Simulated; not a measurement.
Gas-phase electronic energies from the program, PBE0-D4/def2-TZVP geometries. CBS: MP2 limit from def2 TZ/QZ plus the TZ coupled-cluster correction, frozen cores. This one scheme is used for every species. For Se outer-core shells are correlated without core-valence functions, which leaves a few kJ/mol of doubt a bond. Scalar relativity is left out up to krypton. One conformer a species, not always the lowest.

Reaction (formal exchange of groups at the Se–C bond): `C#CC[SeH]` + `NBF` → `NB(F)[SeH]` + `C#CC`

`C#CC[SeH]`:

Cartesian coordinates in Å:
```
C -0.380 -0.161 -2.081
C -0.062 -0.216 -0.925
C 0.305 -0.262 0.468
Se -0.573 1.230 1.416
H -0.656 -0.119 -3.108
H 1.383 -0.156 0.588
H -0.022 -1.196 0.924
H 0.005 0.880 2.721
```

`NBF`:

Z-matrix (Å, degrees):
```
N
B 1 1.389
H 1 1.006 2 122.9
H 1 1.004 2 122.4 3 -180.0
F 2 1.337 1 119.2 3 0.0
H 2 1.196 1 121.8 3 -180.0
```

`NB(F)[SeH]`:

Z-matrix (Å, degrees):
```
N
B 1 1.392
H 1 1.003 2 124.0
H 1 1.006 2 121.4 3 -180.0
F 2 1.335 1 119.3 3 179.9
Se 2 1.968 1 121.3 3 -0.1
H 6 1.465 2 93.2 1 179.8
```

`C#CC`:

```xyz
7

C    -0.155   -1.660    0.331
C    -0.046   -0.489    0.097
C     0.087    0.927   -0.185
H    -0.252   -2.700    0.538
H    -0.894    1.393   -0.307
H     0.605    1.439    0.629
H     0.655    1.090   -1.103
```

| species | SCS-MP2/def2-QZVPP energy (Eh) |
| --- | --- |
| `C#CC[SeH]` | -2516.82296 |
| `NBF` | -181.12388 |
| `NB(F)[SeH]` | -2581.55367 |
| `C#CC` | -116.43059 |

(1) Work out ΔE.

Largest T1 diagnostic among the species: 0.012.

Results:

(1) ΔE = (-2581.55367) + (-116.43059) − (-2516.82296) − (-181.12388) = -0.03742 Eh = -1.02 eV. CCSD(T)/CBS gives -1.07 eV.

Leaving LDA and LC-ωPBE aside and taking each functional with its dispersion term where it has one, the values, not all of them listed here, spread over 0.16 eV, from r2SCAN0-D4 to BLYP-D4. LDA lies −0.06 eV from PBE without D4. From PBE to PBE0 (25 % exact exchange), in def2-TZVPP and without D4, ΔE moves by −0.04 eV.

Wall-clock times of runs on species here (6 to 8 atoms): BLYP-D4/def2-TZVPP single point (4 runs), 0.4 to 2.6 s each on 2 to 4 threads; LC-wPBE/def2-TZVPP single point (3 runs), 0.75 to 3.1 s each on 2 to 4 threads; r2SCAN0-D4/def2-TZVPP single point (4 runs), 0.75 to 6 s each on 2 to 4 threads; MP2/def2-QZVPP single point (2 runs), 18 to 25 s each on 2 threads; CCSD(T)/def2-TZVPP single point (4 runs), 3.1 s to 1.9 min each on 2 to 4 threads; CCSD(T)/def2-QZVPP single point, 2.8 min on 2 threads. They ran on AMD EPYC 7R32 or Arm Neoverse V1 (where recorded). Some hosts were shared with other jobs. The program was a development build.
